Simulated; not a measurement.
Species: Bh IV. Configuration: [Rn] 5f14 6d4 (the NIST ground configuration). All-electron calculation, Dirac Kohn-Sham, XLYP, spin-unpolarised, spherical densities, point nucleus; open shells are shared between the two j in proportion to 2j + 1. Program: a radial shooting solver on a logarithmic mesh with Libxc functionals.

Normalised radial functions P(r) = r R(r) (large component), r in bohr:

r	5f7/2	6d5/2
0.0006393	0.0000	0.0000
0.001025	0.0000	0.0000
0.001643	0.0000	0.0000
0.002613	0.0000	0.0002
0.004189	0.0000	0.0006
0.006716	0.0001	0.0021
0.01077	0.0005	0.0071
0.01726	0.0024	0.0222
0.02746	0.0118	0.0596
0.04402	0.0508	0.1297
0.07057	0.1772	0.1848
0.1131	0.4467	0.0732
0.1799	0.6662	-0.2020
0.2885	0.2671	-0.1336
0.4625	-0.7626	0.3345
0.7414	-1.1916	0.1137
1.179	-0.7159	-0.6067
1.89	-0.2073	-0.7759
3.031	-0.0251	-0.3837
4.859	-0.0008	-0.0664
7.728	0.0000	-0.0023

5f7/2: eigenvalue -62.269 eV, 1 radial node at r = 0.330 bohr, <r> = 0.842 bohr, 90 % of the charge inside 1.30 bohr. 6d5/2: eigenvalue -29.924 eV, 3 radial nodes at r = 0.129, 0.331, 0.799 bohr, <r> = 1.96 bohr, 90 % of the charge inside 2.92 bohr.

Run time: the calculation behind this needed 0.34 s of wall time on one thread (processor not recorded).
